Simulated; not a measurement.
**Ligand exchange: SiH(CH3)(OH)2 + C3H9NSi → Si(CH3)(OH)2(SiH3) + C3H7N**

Species: SiH(CH3)(OH)2, singlet; C3H9NSi `C=CCN[SiH3]`, singlet; Si(CH3)(OH)2(SiH3), singlet; C3H7N (allylamine) `C=CCN`, singlet. The partners trade H for SiH3: Si–H and N–SiH3 bonds give way to Si–SiH3 and N–H.

Shapes, held fixed at every level: PBE0-D4/def2-TZVP. Flexible molecules stand in one conformer, not always the lowest. Programs: an electronic-structure code. Electronic energies: no zero-point or thermal term.

**Question.** Estimate ΔE of this reaction.

**Answer.** The highest level, CCSD(T)/CBS estimate, gives ΔE = +67.6 kJ/mol; the levels span +49.4 to +71.3. The column of differences is taken from that level and isn't an error. No measured value is set beside it here. The CBS estimate extrapolates MP2 from def2-TZVPP and def2-QZVPP and adds CCSD(T) − MP2 in the triple-zeta set, cores frozen.

| level | kind | ΔE (kJ/mol) | less CCSD(T)/CBS estimate |
| --- | --- | --- | --- |
| PBE-D4/def2-TZVPP | GGA | +49.4 | -18.2 |
| r2SCAN-D4/def2-TZVPP | meta-GGA | +62.7 | -4.9 |
| B3LYP-D4/def2-TZVPP | global hybrid | +66.4 | -1.2 |
| PBE0-D4/def2-TZVPP | global hybrid | +55.2 | -12.4 |
| wB97M-V/def2-TZVPP | range-separated hybrid | +71.3 | +3.7 |
| wB97X-V/def2-TZVPP | range-separated hybrid | +65.4 | -2.2 |
| CCSD/def2-TZVPP | coupled cluster or CI | +69.7 | +2.1 |
| CCSD(T)/CBS estimate | coupled cluster or CI | +67.6 | 0.0 |

Cost: 31 of the runs behind this (inputs of 10 to 14 atoms) took 1.9 s to 5.4 min of wall time each (median 5.5 s), on 2 to 4 threads of AMD EPYC 7R13 (where recorded), plus one NVIDIA H100 GPU for 7 of the runs. Some hosts and some GPUs were shared, so the times are rough. The program was a development build.
